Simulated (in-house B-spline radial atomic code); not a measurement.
Checks on a self-consistent run for Sg VIII (Sg7+), [Xe] (4f5/2)6 (4f7/2)7 5d10 5f14 6s2 6p6. Level of theory: Dirac-Hartree-Fock, average of the jj configuration, Fermi nucleus of rms radius 5.96664 fm; calculated with an all-electron radial atomic-structure program (B-spline basis).

| orbital | q | ε (Eh) | <1/r> | <r²> | small-component weight |
| --- | --- | --- | --- | --- | --- |
| 1s1/2 | 2 | -6108.46357 | 162.55 | 0.000170399 | 0.17901 |
| 2s1/2 | 2 | -1220.56968 | 42.6781 | 0.00244497 | 0.043539 |
| 2p1/2 | 2 | -1183.09801 | 42.859 | 0.0016183 | 0.043919 |
| 2p3/2 | 4 | -889.97458 | 26.9001 | 0.00276698 | 0.03452 |
| 3s1/2 | 2 | -328.87483 | 15.1755 | 0.0159863 | 0.015232 |
| 3p1/2 | 2 | -311.48286 | 15.124 | 0.0141211 | 0.015243 |
| 3p3/2 | 4 | -240.90312 | 10.8949 | 0.0200652 | 0.012491 |
| 3d3/2 | 4 | -214.32236 | 10.7722 | 0.0148292 | 0.01234 |
| 3d5/2 | 6 | -201.46619 | 10.0695 | 0.0163515 | 0.011727 |
| 4s1/2 | 2 | -95.78869 | 6.49216 | 0.0719925 | 0.005829 |
| 4p1/2 | 2 | -87.54008 | 6.3946 | 0.0704632 | 0.0057416 |
| 4p3/2 | 4 | -67.51739 | 4.98388 | 0.0942435 | 0.0047419 |
| 4d3/2 | 4 | -54.71161 | 4.80931 | 0.0904213 | 0.0045046 |
| 4d5/2 | 6 | -51.16907 | 4.5561 | 0.0974995 | 0.0042673 |
| 4f5/2 | 6 | -34.44140 | 4.32944 | 0.0848826 | 0.0039075 |
| 4f7/2 | 7 | -33.41636 | 4.21696 | 0.089612 | 0.0037806 |
| 5s1/2 | 2 | -26.68246 | 2.95831 | 0.287201 | 0.0020856 |
| 5p1/2 | 2 | -23.05036 | 2.8502 | 0.302068 | 0.0019814 |
| 5p3/2 | 4 | -17.58241 | 2.31483 | 0.40074 | 0.0015921 |
| 5d3/2 | 4 | -12.20521 | 2.10321 | 0.466473 | 0.0013591 |
| 5d5/2 | 6 | -11.37192 | 2.00046 | 0.504586 | 0.0012689 |
| 5f5/2 | 6 | -5.06962 | 1.61257 | 0.752286 | 0.00086639 |
| 5f7/2 | 8 | -4.90357 | 1.58673 | 0.789682 | 0.00085654 |
| 6s1/2 | 2 | -7.18377 | 1.2946 | 1.25835 | 0.00058118 |
| 6p1/2 | 2 | -5.84264 | 1.202 | 1.43668 | 0.00051527 |
| 6p3/2 | 4 | -4.69460 | 0.978746 | 1.97124 | 0.00037484 |

Electron-electron repulsion V_ee = 13787.0725 hartree.

What total energy follows from the eigenvalues?

The eigenvalues count the repulsion twice, so E = Σqε - V_ee = -26899.051 - 13787.073 = -40686.124 hartree; the run printed -40686.124.

Does the Dirac virial theorem hold?

For a point nucleus E = -2c²Σq·w, with w the small-component weight. Here Σq·w = 1.0806 and c = 137.0360, so the ratio E/(-2c²Σq·w) is 1.002498; the finite nucleus accounts for the departure from 1.

What diamagnetic shielding (Lamb formula) and susceptibility (Langevin formula) do the radii give?

σ = (α²/3)Σq<1/r> = 1031.81/(3·137.036²) = 18315 ppm, and χ = -0.79199×10⁻⁶·Σq<r²> = -27.6×10⁻⁶ cm³/mol with Σq<r²> = 34.844 bohr². Both are non-relativistic formulas without the paramagnetism of open shells; for so heavy an element the full relativistic shielding is larger by tens of per cent and can be twice as large.

Time and hardware: the calculation behind this took 1.6 s of wall time on one thread (processor not recorded).
